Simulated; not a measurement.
Reactions of `CC1=CC(C)=[O+][B-](O)(Cl)O1`.

Gas-phase electronic energies from the program, PBE0-D4/def2-TZVP geometries. CBS: MP2 limit from def2 TZ/QZ plus the TZ coupled-cluster correction, frozen cores. This one scheme is used for every species, atoms too. For atomizations the MP2-based limit and the directly extrapolated one differ by several kJ/mol either way, and by 10 to 25 for some Ge, Se and Sn compounds, so smaller differences from it don't rank the levels. Functionals use def2-TZVPP. Open shells (•) are unrestricted, without spin–orbit coupling. Spin–orbit coupling would lower the free atoms: a little for B, C, Cl, O. def2 core potentials past Kr. Bonds to Sn are less sure, by a few kJ/mol each and by 10 to 20 or more in all where they break to atoms, as the def2 sets lack core-valence functions. Each species was taken in one conformer, which may not be the lowest.

```csv
reaction,CCSD(T)/CBS(def2) (eV)
`CC1=CC(C)=[O+][B-](O)(Cl)O1` + H–F → `CC1=CC(C)=[O+][B-](O)(F)O1` + HCl,-0.54
`CC1=CC(C)=[O+][B-](O)(Cl)O1` + `CC1=C(F)C1` → `CC1=CC(C)=[O+][B-](O)(F)O1` + `CC1=C(Cl)C1`,-0.97
`CC1=CC(C)=[O+][B-](O)(Cl)O1` + HCl → `CC1=CC(C)=[O+][B-](Cl)(Cl)O1` + H₂O,0.12
`CC1=CC(C)=[O+][B-](O)(Cl)O1` + `C=COB(O)O` → `C=COB(O)Cl` + `CC1=CC(C)=[O+][B-](O)(O)O1`,0.29
`CC1=CC(C)=[O+][B-](O)(Cl)O1` + `[OH][Sn][OH]` → `CC1=CC(C)=[O+][Sn-]([OH])[O]1` + `OB(O)Cl`,-0.73
`CC1=CC(C)=[O+][B-](O)(Cl)O1` + `O[B-]1(O)OC(C(F)(F)F)=CC(C(F)(F)F)=[O+]1` → `O[B-]1(Cl)OC(C(F)(F)F)=CC(C(F)(F)F)=[O+]1` + `CC1=CC(C)=[O+][B-](O)(O)O1`,?
`CC1=CC(C)=[O+][B-](O)(Cl)O1` + H₂O → `CC1=CC(C)=[O+][B-](O)(O)O1` + HCl,-0.12
`CC1=CC(C)=[O+][B-](O)(Cl)O1` + `OB(O)O` → `CC1=CC(C)=[O+][B-](O)(O)O1` + `OB(O)Cl`,?
`CC1=CC(C)=[O+][B-](O)(Cl)O1` → B• + 5 C• + Cl• + 8 H• + 3 O•,?
```

Problem. Fill in the missing values. (Best estimate.)

Solution. Computed: `CC1=CC(C)=[O+][B-](O)(Cl)O1` + `O[B-]1(O)OC(C(F)(F)F)=CC(C(F)(F)F)=[O+]1` → `O[B-]1(Cl)OC(C(F)(F)F)=CC(C(F)(F)F)=[O+]1` + `CC1=CC(C)=[O+][B-](O)(O)O1`: +0.05 eV; `CC1=CC(C)=[O+][B-](O)(Cl)O1` + `OB(O)O` → `CC1=CC(C)=[O+][B-](O)(O)O1` + `OB(O)Cl`: +0.28 eV; `CC1=CC(C)=[O+][B-](O)(Cl)O1` → B• + 5 C• + Cl• + 8 H• + 3 O•: +82.65 eV.

Largest T1 diagnostic: 0.018, for `[OH][Sn][OH]`.

Wall-clock times of runs on species here (2 to 19 atoms): PBE0-D4/def2-TZVPP single point (17 runs), 0.15 to 18 s each on 2 to 11 threads, plus one NVIDIA H100 GPU for 7 of the runs; PBE0-D4/def2-TZVP relaxation (17 runs), 0.65 to 71 s each on 2 to 11 threads, plus one NVIDIA H100 GPU for 7 of the runs; CCSD(T)/def2-TZVPP single point (17 runs), 0.25 s to 3.6 min each on 2 to 11 threads, plus one NVIDIA H100 GPU for 8 of the runs; PBE0-D4/def2-TZVP vibrational analysis (7 runs), 0.8 s to 4 min each on 2 to 4 threads. They ran on various AMD EPYC and Arm Neoverse processors (where recorded). Some hosts and some GPUs were shared, so the times are rough. The program was a development build.
